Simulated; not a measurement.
Consider the redistribution: `C=C[SiH2]N[SiH](Cl)Cl` + `C[SiH](F)[SnH3]` → `C=C[SiH2][SnH3]` + `C[SiH](F)N[SiH](Cl)Cl`.

Isolated molecules relaxed with PBE0-D4/def2-TZVP; ΔE leaves out vibrations. CCSD(T)/CBS adds triple-zeta CCSD(T) − MP2 to the extrapolated MP2 energy (def2 sets, frozen cores). Elements past krypton have def2 core potentials. For Sn outer-core shells are correlated without core-valence functions, which leaves a few kJ/mol of doubt a bond. One conformer a species, not always the lowest.

`C=C[SiH2]N[SiH](Cl)Cl`:

Cartesian coordinates in Å:
```
C 1.242 -0.635 1.584
C 1.705 -0.711 0.340
Si 0.902 0.126 -1.107
N -0.557 0.965 -0.659
Si -2.099 0.380 -0.265
Cl -2.596 0.830 1.676
Cl -2.074 -1.645 -0.496
H 0.350 -0.065 1.828
H 1.728 -1.140 2.414
H 2.603 -1.302 0.159
H 1.808 1.164 -1.669
H 0.612 -0.873 -2.167
H -0.442 1.964 -0.549
H -3.183 0.941 -1.090
```

`C[SiH](F)[SnH3]`:

```xyz
11

C     0.861    1.599    0.076
Si    0.146    0.097    0.904
F    -1.014    0.567    1.917
Sn   -0.882   -1.557   -0.775
H     0.110    2.120   -0.521
H     1.261    2.295    0.817
H     1.678    1.302   -0.588
H     1.184   -0.580    1.728
H    -2.076   -0.798   -1.733
H    -1.596   -2.896    0.006
H     0.328   -2.148   -1.830
```

`C=C[SiH2][SnH3]`:

```xyz
12

C     0.290   -0.672   -2.297
C     0.179   -1.028   -1.020
Si    0.908   -0.049    0.383
Sn   -0.954    0.968    1.828
H     0.842    0.214   -2.599
H    -0.164   -1.248   -3.099
H    -0.390   -1.926   -0.783
H     1.757    1.039   -0.175
H     1.748   -0.919    1.252
H    -2.031   -0.246    2.366
H    -1.860    2.110    0.936
H    -0.325    1.756    3.208
```

`C[SiH](F)N[SiH](Cl)Cl`:

Z-matrix (Å, degrees):
```
C
Si 1 1.848
H 1 1.093 2 111.4
H 1 1.092 2 110.1 3 119.3
H 1 1.092 2 111.0 3 -120.7
F 2 1.602 1 108.3 3 -60.7
N 2 1.724 1 110.2 3 59.8
H 2 1.481 1 114.2 3 -178.1
Si 7 1.701 2 129.2 1 -18.6
H 7 1.012 2 116.0 1 158.8
Cl 9 2.041 7 108.4 2 -158.9
Cl 9 2.050 7 112.5 2 82.1
H 9 1.472 7 111.7 2 -37.5
```

| species | CCSD(T)/CBS(def2) energy (Eh) |
| --- | --- |
| `C=C[SiH2]N[SiH](Cl)Cl` | -1632.88592 |
| `C[SiH](F)[SnH3]` | -645.22011 |
| `C=C[SiH2][SnH3]` | -583.98195 |
| `C[SiH](F)N[SiH](Cl)Cl` | -1694.13564 |

Problem. Work out ΔE.

Solution. ΔE = (-583.98195) + (-1694.13564) − (-1632.88592) − (-645.22011) = -0.01156 Eh = -7.3 kcal/mol.

Largest T1 diagnostic among the species: 0.013.

The D4 term adds +1.1 kcal/mol with B3LYP and +0.7 kcal/mol with PBE0; it sums over pairs of atoms, weighted by their polarisabilities, and B3LYP, whose exchange is more repulsive, gets the larger term.

B3LYP here is the variant with VWN-RPA as its local correlation; programs differ in this.

Wall-clock times of runs on species here (11 to 14 atoms): PBE0-D4/def2-TZVP relaxation (4 runs), 23 to 83 s each. They ran on 2 to 4 threads of various AMD EPYC, Arm Neoverse and Intel Xeon processors, plus one NVIDIA H100 GPU for 2 of the runs. The hosts and some GPUs were shared, and the program was a development build.
